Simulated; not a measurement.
PBE against PBE0 for VN. Each level is taken at its own relaxed geometries (where no basis is named, def2-TZVP; DFT functionals carry a dispersion term only where D3 is named; B3LYP without a tag has the VWN-RPA local term).

The structure compared is the lowest at PBE0 among those that both levels reach and that pass the checks made (modes over 15 cm⁻¹, clear bonding, no singlet with degenerate open orbitals and, where defined, T1 under 0.022 for singlets or 0.03 for open shells and <S²> within 0.1 of the pure value). Its geometry at PBE0:

```xyz
2

V     -0.0119    -0.0167    -0.7616
N      0.0119     0.0167     0.7616
```
Charge 0, spin multiplicity 3.

| quantity | BLYP/6-31G* | B3LYP/6-31G* | PBE | r2SCAN | B3LYP (VWN5) | PBE0 | PBE − PBE0 |
|---|---|---|---|---|---|---|---|
| quintet above triplet (kcal/mol) | 51.9 | 45.5 | 44.1 | 39.3 | 38.5 | 36.6 | +7.6 |
| mean N–V bond of the triplet (Å) | 1.548 | 1.524 | 1.550 | 1.544 | 1.536 | 1.524 | +0.026 |
| highest mode of the triplet (cm⁻¹) | 1142 | 1177 | 1100 | 1086 | 1104 | 1110 | -10 |

Energy differences are electronic, without zero-point terms. Open shells are unrestricted. Multiplicity 1 is left out (<S²> = 1.018 at PBE0). The multiplicity alone is fixed; the levels may sit in different spatial states. CCSD(T) was run as well and its T1 diagnostic is 0.102 or more at all its ends: a warning sign that the checks above can't see in DFT.

PBE0 is itself an approximate functional, so these are differences between two approximations. Differences are taken before rounding.
Like structures have the same bonds, angles within 12° and torsions within 30°; open shells and d-metal species must also agree within 0.045 Å and 12 % in the top mode, and such a diatomic may not be both longer by over 0.015 Å and stiffer by over 3 % at one level, to screen out the grossest mismatches of electronic state.
Bonds are judged by distance (1.2 times the sum of covalent radii, 1.32 for bridging hydrogen, 1.5 where pieces are held stiffly; atoms across a flat four-ring of two O, N, S or halogen bridges, and doubly bridged s-block atoms, are not joined).
